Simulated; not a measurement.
The bohrium ion Bh5+, 102 electrons, occupied as [Rn] 5f14 6d2 (the NIST ground configuration). Calculated with a radial shooting solver on a logarithmic mesh with Libxc functionals: scalar-relativistic Kohn-Sham, BLYP, spin-polarised, spherical densities, finite nucleus; open shells are filled with parallel spins first (spin-orbit coupling, left out, can overturn this in heavy ions); Fermi nuclear charge, rms radius 5.97 fm (estimated from 0.836 A^(1/3) + 0.57 fm).

Normalised radial functions P(r) = r R(r), r in bohr:

```
   r/bohr * 6d up (the largest magnitude, 0.877, reaches the edge; | marks zero)
 0.001364                             *
 0.001864                             *
 0.002526                             *
 0.003424                             *
  0.00464                             *
 0.006288                             *
 0.008523                             *
  0.01155                             *
  0.01565                             |*
  0.02139                             |*
  0.02898                             | *
  0.03928                             |   *
  0.05324                             |     *
  0.07215                             |     *
  0.09778                             |   *
   0.1325                            *|
   0.1796                      *      |
   0.2454                     *       |
   0.3325                             |*
   0.4507                             |           *
   0.6108                             |          *
   0.8278                          *  |
    1.122         *                   |
     1.52  *                          |
    2.061       *                     |
    2.815                  *          |
    3.815                          *  |
     5.17                             *
    7.007                             *
```

6d up: eigenvalue -55.007 eV, 3 radial nodes at r = 0.126, 0.324, 0.780 bohr, <r> = 1.75 bohr, 90 % of the charge inside 2.54 bohr.

Cost: the run behind this needed 0.4 s (wall time) on one thread (processor not recorded).
